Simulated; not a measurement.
Values are calculated unless marked as measured or tabulated.
Species: Bk16+. Configuration: [Hg] 5f1.

Level of theory: scalar-relativistic Kohn-Sham, LB94 model potential, spin-polarised, spherical densities, finite nucleus; open shells are filled with parallel spins first (spin-orbit coupling, left out, can overturn this in heavy ions); Fermi nuclear charge, rms radius 5.82 fm (estimated from 0.836 A^(1/3) + 0.57 fm) (a radial shooting solver on a logarithmic mesh with Libxc functionals).

Energy parts (hartree):
| part | energy |
|---|---|
| kinetic | 38560.5088 |
| electron-nucleus | -80896.8216 |
| Hartree | 10867.5735 |
(The LB94 potential has no energy functional, so no total or exchange-correlation energy is given.)

Orbitals (lengths in bohr, moments of r in powers of bohr; <r^-3> diverges for s and p1/2; r(max) is where P^2 peaks):
orbital,occ.,eigenvalue (hartree),<r^4>,r(max),<r>,<r^-3>
1s down,1,-4879.617,1.462e-07,0.007352,0.01258,-
1s up,1,-4879.617,1.462e-07,0.007352,0.01258,-
2s down,1,-941.9203,0.00001946,0.04439,0.05276,-
2s up,1,-941.9199,0.00001946,0.04439,0.05276,-
2p down,3,-769.8783,0.00001874,0.03853,0.04991,60040
2p up,3,-769.8780,0.00001874,0.03853,0.04991,60040
3s up,1,-251.0525,0.0006839,0.1261,0.1363,-
3s down,1,-251.0503,0.0006839,0.1261,0.1363,-
3p up,3,-203.8917,0.0008490,0.1302,0.1417,14870
3p down,3,-203.8889,0.0008490,0.1302,0.1417,14870
3d up,5,-166.1381,0.0006602,0.1067,0.1292,1570
3d down,5,-166.1363,0.0006601,0.1067,0.1292,1570
4s up,1,-74.65617,0.01347,0.2801,0.2937,-
4s down,1,-74.65014,0.01348,0.2801,0.2937,-
4p up,3,-59.31181,0.01912,0.3020,0.3183,4006
4p down,3,-59.30792,0.01913,0.3020,0.3184,4005
4d up,5,-44.95715,0.02345,0.3046,0.3288,391.4
4d down,5,-44.95388,0.02346,0.3046,0.3289,391.2
4f up,7,-30.18829,0.02424,0.2610,0.3192,90.26
4f down,7,-30.18373,0.02426,0.2611,0.3192,90.23
5s down,1,-25.78527,0.2130,0.5693,0.5923,-
5s up,1,-25.78520,0.2133,0.5693,0.5925,-
5p up,3,-20.75674,0.3412,0.6340,0.6643,1067
5p down,3,-20.75254,0.3405,0.6338,0.6640,1069
5d up,5,-15.73952,0.5710,0.7025,0.7487,91.60
5d down,5,-15.73071,0.5694,0.7022,0.7482,91.83
6s up,1,-12.08605,2.572,1.103,1.119,-
6s down,1,-12.06608,2.571,1.102,1.119,-
5f up,1,-10.85076,1.197,0.8053,0.8865,15.88
5f down,0,-10.83679,1.193,0.8045,0.8855,15.95
6p up,0,-10.30342,4.048,1.240,1.253,340.6
6p down,0,-10.28348,4.052,1.240,1.253,340.4
7s up,0,-7.15306,18.13,1.894,1.832,-
7s down,0,-7.14173,18.20,1.895,1.834,-

The highest occupied level is 5f up at -295.26 eV. The density falls to 0.001 e/bohr^3 at r = 2.13 bohr.

Run time: the run behind this took 0.39 s (wall time) on one thread (processor not recorded).
